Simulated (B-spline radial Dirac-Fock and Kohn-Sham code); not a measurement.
## Ionisation of each subshell: Ac¹⁷⁺

System: actinium as Ac¹⁷⁺, configuration [Xe] 4f14 5d4; nuclear rms radius 5.6697 fm (A = 227).

Calculated with a B-spline atomic structure program, using Dirac-Fock (average of configuration) total-energy differences with a finite nucleus, the Breit interaction including its frequency dependence, and self-energy and vacuum-polarisation corrections. Electron correlation is not included. Energies are counted from the vacuum level.

All terms are in eV, carry their sign (relaxation lowers the binding energy) and add up to the binding energy; ⟨r⟩ is the mean radius of the orbital in the initial state.

```
  subshell  −ε (Koopmans)  relaxation    Breit      QED  binding energy  ⟨r⟩ (bohr)
    K (1s)       107856.2      -92.51  -427.79  -227.59        107108.3       0.014
   L1 (2s)        20347.6      -52.05   -52.19   -36.85         20206.5       0.059
L2 (2p1/2)        19583.0      -57.57   -86.22    -2.31         19436.9       0.048
L3 (2p3/2)        16328.7      -52.18   -47.28    -4.62         16224.6       0.058
   M1 (3s)         5402.3      -26.06   -10.23    -8.68          5357.3       0.154
M2 (3p1/2)         5056.8      -27.52   -17.28    -0.79          5011.2       0.145
M3 (3p3/2)         4304.9      -24.61    -8.83    -1.22          4270.3       0.163
M4 (3d3/2)         3755.5      -28.08    -7.64     0.62          3720.4       0.141
M5 (3d5/2)         3601.5      -27.10    -5.03     0.23          3569.6       0.146
   N1 (4s)         1629.5       -8.30    -2.37    -2.28          1616.5       0.337
N2 (4p1/2)         1474.2       -8.41    -4.05    -0.16          1461.6       0.336
N3 (4p3/2)         1278.3       -7.00    -1.82    -0.28          1269.2       0.370
N4 (4d3/2)         1028.0       -7.27    -1.31     0.18          1019.6       0.369
N5 (4d5/2)          991.3       -6.84    -0.70     0.08           983.8       0.379
N6 (4f5/2)          663.1       -7.43    -0.06     0.15           655.8       0.371
N7 (4f7/2)          653.9       -7.21     0.21     0.12           647.0       0.376
   O1 (5s)          597.3       -1.21    -0.60    -0.58           595.0       0.697
O2 (5p1/2)          532.5       -1.16    -0.96    -0.03           530.4       0.721
O3 (5p3/2)          483.6       -0.90    -0.42    -0.06           482.2       0.783
 O4,5 (5d)          385.6       -0.69    -0.17     0.03           384.8       0.867
```

For the deepest level, K (1s), the Breit terms make up -0.399 % of the binding energy, QED -0.212 % and orbital relaxation -0.086 %.

Going to the tabulated ground configuration of the next ion removes an electron from O4,5 (5d), computed at 384.8 eV. NIST lists 390 ± 3 eV as the ionisation energy of this species (theoretical), +5.23 eV from the computed value. Where a p, d or f shell is open in either ion the computed value averages over both j values and all terms, while the table refers to the lowest levels; that difference holds spin-orbit splitting (largest in heavy or highly charged ions), term energies where several electrons share open shells, and correlation, and it can reach 10 % or more.
